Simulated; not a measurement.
System: tribromo(hydroxy)silane, sum formula HSiOBr₃, charge 0, multiplicity 1. SMILES: [Si](Br)(Br)(Br)O

Atoms: Si1, Br2, Br3, Br4, O5, H6. Bonds: Si1-Br2, Si1-Br3, Si1-Br4, Si1-O5, O5-H6.

Optimised bond lengths (Å) and angles (degrees) at several levels: PBE/def2-TZVP with the program; r2SCAN/def2-TZVP with the program; B3LYP-D3(BJ)/def2-TZVP with the program.

| coordinate | PBE/def2-TZVP | r2SCAN/def2-TZVP | B3LYP-D3(BJ)/def2-TZVP |
|---|---|---|---|
| Si1-Br2 | [?] | 2.208 | 2.217 |
| Si1-Br4 | [?] | 2.189 | 2.199 |
| Si1-O5 | [?] | 1.623 | 1.624 |
| O5-H6 | [?] | 0.963 | 0.963 |
| Br2-Si1-Br3 | [?] | 108.2 | 108.2 |
| Br2-Si1-Br4 | 110.4 | 110.4 | 110.3 |

**Question.** Complete the blanks.

**Answer.** 
- Si1-Br2, PBE/def2-TZVP: 2.224
- Si1-Br4, PBE/def2-TZVP: 2.205
- Si1-O5, PBE/def2-TZVP: 1.640
- O5-H6, PBE/def2-TZVP: 0.972
- Br2-Si1-Br3, PBE/def2-TZVP: 108.1
